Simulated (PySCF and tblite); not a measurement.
Results of a calculation; reference values are marked as such.
C6H13FGe, numbered as in [F:1][C@H:2]1[CH2:3][CH2:4][CH2:5][C@H:6]([GeH3:7])[CH2:8]1.

The ensemble was built from 60 distance-geometry starts (ETKDG, UFF, GFN2-xTB) and rests on GFN2-xTB geometries. Free energies are LC-wPBE-D3(BJ)/pcseg-1 single points with GFN2-xTB rigid-rotor and vibrational terms (modes under about 100 cm⁻¹ blended into free rotors). Symmetry numbers and mirror images are counted. Conformers within 2.5 kcal/mol (GFN2-xTB free energy) were kept, 5 at most. (PySCF 2.14, tblite 0.8.)

The 6-ring runs over atoms 2–3–4–5–6–8.

| conformer | shape | symmetry | E(GFN2) kcal/mol |
| --- | --- | --- | --- |
| 1 | 6-ring chair (Ge7 axial) | C1 | 0.00 |
| 2 | 6-ring chair (F1 axial) | C1 | 0.70 |

Task: Which of these conformers is the most populated at 298.15 K, and with what share?

Result: Conformer 2, about 96 %.

Task: Give the DFT energies and free energies relative to the lowest, and all weights.

Result: 
| conformer | shape | E(DFT) kcal/mol | G(298.15 K) kcal/mol | weight % |
| --- | --- | --- | --- | --- |
| 1 | 6-ring chair (Ge7 axial) | 1.73 | 1.96 | 3.6 |
| 2 | 6-ring chair (F1 axial) | 0.00 | 0.00 | 96.4 |

Task: How does its share change from 250 K to 350 K?

Result: From 98 % to 95 %; the mixing entropy goes from 0.20 to 0.41 cal/(mol K).

Time and hardware: the calculation behind this (21 atoms in its input) took 2.6 min on one thread of Arm Neoverse V2. The host was shared with other jobs.
